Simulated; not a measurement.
Reactions of F$_{2}$MoS$_{2}$, SMILES `[F][Mo]([F])(=[S])=[S]`.

Program: an electronic-structure code. Geometries: PBE0-D4/def2-TZVP. ΔE: electronic, gas phase. CCSD(T)/CBS adds triple-zeta CCSD(T) − MP2 to the extrapolated MP2 energy (def2 sets, frozen cores). This one scheme is used for every species. DFT in def2-TZVPP. Elements past krypton have def2 core potentials. For Mo outer-core shells are correlated without core-valence functions, which leaves a few kJ/mol of doubt a bond. Each species was taken in one conformer, which may not be the lowest.

```csv
reaction,ωB97X-V (eV),CCSD/CBS(def2) (eV),CCSD(T)/CBS(def2) (eV)
`[F][Mo]([F])(=[S])=[S]` + CH₄ → `[CH3][Mo]([F])(=[S])=[S]` + H–F,1.28,1.01,1.06
`[F][Mo]([F])(=[S])=[S]` + HCl → `[F][Mo](=[S])(=[S])[Cl]` + H–F,-0.03,-0.24,-0.27
`[F][Mo]([F])(=[S])=[S]` + H₂O → `[OH][Mo]([F])(=[S])=[S]` + H–F,0.20,0.14,0.13
`[F][Mo]([F])(=[S])=[S]` + NH₃ → `[NH2][Mo]([F])(=[S])=[S]` + H–F,0.36,0.20,0.20
```

Largest T1 diagnostic: 0.025, for `[CH3][Mo]([F])(=[S])=[S]`, so its coupled-cluster energy is less sure.

Wall times of runs on species here (2 to 8 atoms): PBE0-D4/def2-TZVPP single point (10 runs), 0.15 to 4.4 s each; CCSD(T)/def2-TZVPP single point (10 runs), 0.25 s to 5.1 min each. They ran on 2 to 4 threads of various AMD EPYC, Arm Neoverse and Intel Xeon processors (where recorded). Some hosts were shared, and the program was a development build.
